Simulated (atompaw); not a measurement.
**Building the PAW (atompaw) potential for indium (In) (PBEsol, scalar-relativistic).**

atompaw 4.2.0.5 was run on this input:

```
In 49
GGA-PBESOL scalarrelativistic loggrid 1500 logderivrange -3 5 201
5 5 4 0 0 0
5 1 1
0 0 0
c
c
c
c
v
c
c
c
v
c
c
1
2.15 1.65 1.50 1.60
y
1.3
n
y
0.4
n
custom rrkj gramschmidtortho sinc
bessel
2.15
2.15
1.05
2.15
PWSCFOUT
UPFDX 0.0125d0 UPFXMIN -7.d0 UPFZMESH 49.d0
END
```

Command:

```bash
atompaw < In.input > In.log
```

Output (summary file):

```
[... start of the log left out ...]
   5  1      1.0000000E+00 -1.8513019E-01

 Total energy
   Total                    :   -11757.91864702962812
   Valence                  :     -315.53361634186018

 PAW parameters:
       lmax =            1
         rc =    2.1569160755190584
        irc =         1084
   rc_shape =    1.6621016241381024
    rc_vloc =    1.5106333872581097
    rc_core =    1.6053408728801466
   Vloc: truncated form - Vps(r)=A.sin(qr)/r for r<rc
   Projector type: RRKJ pseudization + Gram-Schmidt ortho.
   Sinc^2 compensation charge shape zeroed at   1.6621E+00

 Number of basis functions     4
 No.   n  nodes  l      Energy         Cp coeff         Occ
  1    5    4    0   -0.6067887E+00  0.1000000E+01  0.2000000E+01
  2  999    5    0    0.1300000E+01  0.1737909E-01  0.0000000E+00
  3    5    3    1   -0.1851302E+00  0.1000000E+01  0.1000000E+01
  4  999    4    1    0.4000000E+00  0.1040145E+01  0.0000000E+00

 Eigenvalues of overlap operator (in the basis of projectors):
    1       -3.66279096E+00
    2        1.65846850E-01
    3        1.98704273E+00
    4        5.13774276E+00

The overlap operator has at least one negative eigenvalue!
It might be not positive definite...
Program is stopping.
This probably means that your projectors are too similar
or that your PAW basis is incomplete.
Advice: try to change your input parameters (f.i. : reference energies).
```

The run stopped because the overlap operator built from these waves and projectors is not positive definite.

The run took about 2.5 s on one core of a shared server CPU.
